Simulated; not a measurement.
Values are calculated unless marked as measured or tabulated.
A nucleus of charge 94.25 with 94 electrons, configuration [Rn] 5f6 7s2.

Code: a radial shooting solver on a logarithmic mesh with Libxc functionals. Model: scalar-relativistic Kohn-Sham, r2SCAN, spin-polarised, spherical densities, finite nucleus; open shells are filled with parallel spins first (spin-orbit coupling, left out, can overturn this in heavy ions); meta-GGA in the generalised Kohn-Sham scheme; Fermi nuclear charge, rms radius 5.8948 fm.

Energy parts (eV):
part                       energy
total                  -809692.00
kinetic                 960756.99
electron-nucleus      -2057338.21
Hartree                 300317.52
exchange-correlation    -13428.31

Orbitals (lengths in bohr, moments of r in powers of bohr; r(max) is where P^2 peaks):
orbital  occ.  eigenvalue (eV)    r(max)      <r^2>
1s up       1        -123113.5  0.007776  0.0002445
1s down     1        -123113.5  0.007776  0.0002445
2s up       1        -23272.76   0.04652   0.003639
2s down     1        -23272.77   0.04652   0.003639
2p up       3        -19178.47   0.04002   0.003295
2p down     3        -19178.48   0.04002   0.003295
3s up       1        -5938.337    0.1318    0.02328
3s down     1        -5937.483    0.1318    0.02328
3p up       3        -4804.441    0.1351    0.02521
3p down     3        -4803.549    0.1351    0.02520
3d up       5        -3851.750    0.1107    0.02106
3d down     5        -3851.077    0.1107    0.02106
4s up       1        -1543.807    0.2932     0.1069
4s down     1        -1543.401    0.2932     0.1069
4p up       3        -1172.393    0.3142     0.1253
4p down     3        -1172.130    0.3143     0.1254
4d up       5        -808.5131    0.3171     0.1365
4d down     5        -808.1891    0.3172     0.1365
4f up       7        -428.2649    0.2749     0.1341
4f down     7        -427.5603    0.2750     0.1340
5s up       1        -348.6837    0.6076     0.4564
5s down     1        -346.2233    0.6060     0.4531
5p up       3        -233.4239    0.6753     0.5811
5p down     3        -229.9239    0.6730     0.5760
5d up       5        -113.5740    0.7596     0.8023
5d down     5        -109.1450    0.7565     0.7966
5f up       6          -5.9107    0.9792      2.275
5f down     0          -1.6294    0.9802      3.104
6s up       1         -54.4285     1.288      2.209
6s down     1         -50.5298     1.297      2.288
6p up       3         -26.5854     1.542      3.425
6p down     3         -23.8622     1.562      3.619
7s up       1          -5.5544     3.392      17.28
7s down     1          -5.0615     3.580      19.59

The highest occupied level is 7s down at -5.061 eV. The density falls to 0.001 e/bohr^3 at r = 5.18 bohr.

Cost: the calculation behind this took 0.23 s of wall time on one thread (processor not recorded).
